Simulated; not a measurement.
Calculated with an electronic-structure code (gas phase, PBE0-D4/def2-TZVP geometries, no zero-point term in ΔE). CCSD(T)/CBS is the MP2 limit (def2-TZVPP, def2-QZVPP) plus CCSD(T) − MP2 in def2-TZVPP, frozen cores. DFT in def2-TZVPP. For Ge, Se outer-core shells are correlated without core-valence functions, which leaves a few kJ/mol of doubt a bond. Scalar relativity is left out up to krypton. One conformer a species, not always the lowest.

`CC(=S)[SiH2]O` + `[SiH3][Se][GeH3]` → `O[SiH2][Se][SiH3]` + `C[C](=S)[GeH3]`  (redistribution)

```json
{"level": "PBE-D4", "ΔE (kJ/mol)": "15.9", "difference from CCSD(T)/CBS": "6.1"}
{"level": "r2SCAN-D4", "ΔE (kJ/mol)": "16.0", "difference from CCSD(T)/CBS": "6.2"}
{"level": "PBE0-D4", "ΔE (kJ/mol)": "16.3", "difference from CCSD(T)/CBS": "6.5"}
{"level": "ωB97M-V", "ΔE (kJ/mol)": "14.8", "difference from CCSD(T)/CBS": "5.0"}
{"level": "B2PLYP", "ΔE (kJ/mol)": "14.6", "difference from CCSD(T)/CBS": "4.8"}
{"level": "PBE", "ΔE (kJ/mol)": "15.7", "difference from CCSD(T)/CBS": "5.9"}
{"level": "r2SCAN", "ΔE (kJ/mol)": "16.0", "difference from CCSD(T)/CBS": "6.2"}
{"level": "HF/def2-TZVPP", "ΔE (kJ/mol)": "17.9", "difference from CCSD(T)/CBS": "8.1"}
{"level": "MP2/def2-TZVPP", "ΔE (kJ/mol)": "9.5", "difference from CCSD(T)/CBS": "-0.3"}
{"level": "SCS-MP2/def2-TZVPP", "ΔE (kJ/mol)": "10.1", "difference from CCSD(T)/CBS": "0.3"}
{"level": "CCSD/def2-TZVPP", "ΔE (kJ/mol)": "12.1", "difference from CCSD(T)/CBS": "2.3"}
{"level": "CCSD(T)/def2-TZVPP", "ΔE (kJ/mol)": "11.9", "difference from CCSD(T)/CBS": "2.1"}
{"level": "HF/def2-QZVPP", "ΔE (kJ/mol)": "18.2", "difference from CCSD(T)/CBS": "8.4"}
{"level": "MP2/def2-QZVPP", "ΔE (kJ/mol)": "8.3", "difference from CCSD(T)/CBS": "-1.5"}
{"level": "SCS-MP2/def2-QZVPP", "ΔE (kJ/mol)": "9.2", "difference from CCSD(T)/CBS": "-0.6"}
{"level": "HF/CBS(def2)", "ΔE (kJ/mol)": "18.2", "difference from CCSD(T)/CBS": "8.4"}
{"level": "CCSD(T)/CBS", "ΔE (kJ/mol)": "9.8", "difference from CCSD(T)/CBS": "0"}
```

Largest T1 diagnostic among the species: 0.015.

In def2-TZVPP, CCSD(T) changes the Hartree–Fock value by −6.0 kJ/mol (the triples alone add −0.2 kJ/mol) and MP2 changes it by −8.5 kJ/mol.

CCSD(T)/CBS has its own doubt, a few kJ/mol and more with outer-core shells, so smaller differences from it don't rank the levels.

Wall times of runs on species here (9 to 11 atoms): PBE-D4/def2-TZVPP single point (4 runs), 1.6 to 2.4 s each; r2SCAN-D4/def2-TZVPP single point (4 runs), 2.7 to 4.8 s each; B97M-V/def2-TZVPP single point (2 runs), 3.8 to 6 s each; MP2/def2-QZVPP single point (4 runs), 15 to 24 s each; PBE0-D4/def2-TZVP relaxation (3 runs), 11 to 56 s each; PBE0-D4/def2-TZVP vibrational analysis (2 runs), 96 s to 2 min each. They ran on 4 threads of various Arm Neoverse and Intel Xeon processors. The hosts were shared, and the program was a development build.
